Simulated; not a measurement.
The numbers below are computed, except where a source is named.
Correlation energies from several functionals, in hartree. Species: O+ [He] 2s2 2p3; Fr [Rn] 7s1; Sb [Kr] 4d10 5s2 5p3; N4+ [He] 2s1; Br2+ [Ar] 3d10 4s2 4p3. Code: a radial shooting solver on a logarithmic mesh with Libxc functionals. Model: non-relativistic Kohn-Sham, exchange-only LDA, spin-polarised, spherical densities, point nucleus. Every spin shell is full or empty, so the densities are truly spherical. Functionals are evaluated on that one density, not self-consistently.

functional        O+       Fr       Sb        N4+     Br2+
PW92        -0.45793  -9.0752  -4.8305   -0.21424  -3.0357
VWN5        -0.46057  -9.1111  -4.8520   -0.21527  -3.0503
PZ          -0.45091  -9.0858  -4.8274   -0.21344  -3.0298
PBE         -0.18677  -5.3646  -2.6985  -0.056877  -1.6068
LYP         -0.20674  -4.7026  -2.5528  -0.074375  -1.6033
TPSS        -0.19205  -5.3607  -2.6986  -0.055072  -1.6099
revTPSS     -0.19984  -5.4064  -2.7322  -0.057607  -1.6335
SCAN        -0.18885  -5.3977  -2.6993  -0.055917  -1.6142
r2SCAN      -0.19006  -5.4181  -2.7161  -0.056017  -1.6271

Timing: 5 timed runs behind this needed 0.11 to 0.43 s of wall time each (median 0.25 s), on one thread (processor not recorded).
